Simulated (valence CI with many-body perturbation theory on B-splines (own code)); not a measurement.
The numbers below are computed, except where a source is named.
## Sensitivity of CI+MBPT for Ta LIX

Level of theory: configuration interaction combined with many-body perturbation theory (CI+MBPT): five valence electrons over a frozen Dirac-Fock core [Ne], a basis of 6 s, 6 p, 5 d, 3 f, 1 g functions for each j, with the one-electron correlation potential Σ1, the two-electron term Σ2, the three-electron term Σ3, Breit, model QED; selected CI, second order for the rest, scaled by the run's own slope (own B-spline code, finite nucleus).

No measured spectrum was set against this ion. As an estimate, large intervals hold to a few tenths of a per cent, small ones and those within an open d or f shell to about a per cent. Among the levels kept, up to 690 cm⁻¹ of a level comes from second order outside the variational space, and about a tenth of that is noise between levels of different J, which matters for small intervals.

The reference run has the lowest level (3s^2 3p1/2^2 3p3/2) J=3/2 and an ionisation energy of 5908.65 eV. Its largest variational space holds 9999 state functions.

Levels are named by their leading jj configuration (3d3/2^4 stands for four electrons in 3d with j = 3/2), which in mixed levels can hold well under half, so a name can repeat and another be missing. Letters in brackets count levels of one name in rising energy.

Changed runs:
A. size limit of the variational space 10000 → 1500; second order for the rest on → off
B. logarithmic knot step 0.27 → 0.4
C. highest l with Σ1, explicit Σ2 and valence Breit (higher l get mean screening factors) 3 → 1
D. start configuration 3s2 3p3 → 3s5 (bad on purpose)

Excitation energies of the reference run in cm⁻¹, and shifts in cm⁻¹:

| Level | Reference | A | B | C |
| --- | --- | --- | --- | --- |
| (3s^2 3p1/2^2 3d3/2) J=3/2 | 1820190 | +1757 | +3.4 | -44285 |
| (3s^2 3p1/2^2 3d5/2) J=5/2 | 2538380 | +2580 | +1.3 | -45834 |
| (3s^2 3p1/2 3p3/2^2) J=3/2 | 2573990 | +692 | -17 | -48 |
| (3s^2 3p1/2 3p3/2^2) J=5/2 | 2667970 | +91 | -17 | +19 |
| (3s^2 3p1/2 3p3/2^2) J=1/2 | 2789660 | -929 | -16 | +163 |
| (3s 3p1/2^2 3p3/2^2) J=5/2 | 3950480 | +3065 | -18 | -2865 |
| (3s 3p1/2^2 3p3/2^2) J=3/2 | 4187520 | +2777 | -17 | -14888 |
| (3s 3p1/2^2 3p3/2^2) J=1/2 | 4201570 | +613 | -18 | -7163 |
| (3s^2 3p1/2 3p3/2 3d3/2) J=5/2 [a] | 4374310 | +3335 | -13 | -41786 |
| (3s^2 3p1/2 3p3/2 3d3/2) J=1/2 [a] | 4400010 | +747 | -13 | -46506 |
| (3s^2 3p1/2 3p3/2 3d3/2) J=3/2 [a] | 4401580 | +2830 | -14 | -40183 |
| (3s^2 3p1/2 3p3/2 3d3/2) J=7/2 | 4472190 | +2613 | -13 | -39243 |
| Ionisation energy (eV) | 5908.65 | -0.32 | -0.00097 | -0.06 |

Run D: It gave no result: a shell was given more electrons than it holds. The program said: "a valence shell holds more than 4l+2 electrons".

Cost: 4 of the runs behind this took 10 to 23 s of wall time each, on one thread of Intel Xeon Platinum 8259CL (Skylake/Cascade Lake). The hosts were shared with other jobs.
